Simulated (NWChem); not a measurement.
```
             SMILES   formula       geometry optimised at
-  ----------------  --------  --------------------------
A          CC[SiH3]    C2H8Si         PBE-D3(BJ)/def2-SVP
B         ClB(O)C#C  C2H2BClO               PBE0/def2-SVP
C  [GeH3][Be][SiH3]  BeGeSiH6               PBE0/def2-SVP
D       CC(F)=C=CCl   C4H4ClF  B3LYP/6-31G* (spherical d)
```

Problem. Rank by dipole moment, lowest first, as NWChem gives it at PBE0/pcseg-2. Flexible species stand in one conformer each, which need not be the lowest.

Solution. C (0.09 D), A (0.87 D), D (2.27 D), B (2.96 D)
